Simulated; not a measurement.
Question: All-electron atom: Hs LXXXIX in [Ar] 3d2. Calculated with a radial shooting solver on a logarithmic mesh with Libxc functionals: Dirac Kohn-Sham, LDA (Slater exchange, Perdew-Wang correlation), spin-unpolarised, spherical densities, finite nucleus; open shells fill j = l - 1/2 first; Fermi nuclear charge, rms radius 5.97 fm (estimated from 0.836 A^(1/3) + 0.57 fm). Some entries of the table are withheld. Estimate them.

| orbital | occ. | eigenvalue (hartree) | <1/r> (bohr^-1) |
|---|---|---|---|
| 1s1/2 | 2 | -6676.948 | 169.7 |
| 2s1/2 | 2 | -1569.912 | 45.13 |
| 2p1/2 | 2 | -1538.117 | 45.47 |
| 2p3/2 | 4 | -1210.041 | 27.72 |
| 3s1/2 | 2 | -604.9709 | 16.80 |
| 3p1/2 | 2 | -592.1136 | 16.80 |
| 3p3/2 | 4 | -504.5811 | 11.94 |
| 3d3/2 | 2 | (1) | (2) |
| 3d5/2 | 0 | (3) | (4) |
| 4s1/2 | 0 | -312.5855 | (5) |
| 4p1/2 | 0 | (6) | 8.307 |
| 4p3/2 | 0 | (7) | 6.454 |

Answer: 
(1) 3d3/2 eigenvalue (hartree): -487.5499
(2) 3d3/2 <1/r> (bohr^-1): 11.78
(3) 3d5/2 eigenvalue (hartree): -470.9461
(4) 3d5/2 <1/r> (bohr^-1): 11.00
(5) 4s1/2 <1/r> (bohr^-1): 8.330
(6) 4p1/2 eigenvalue (hartree): -306.9787
(7) 4p3/2 eigenvalue (hartree): -273.1350

Timing: the run behind this took 0.09 s (wall time) on one thread (processor not recorded).
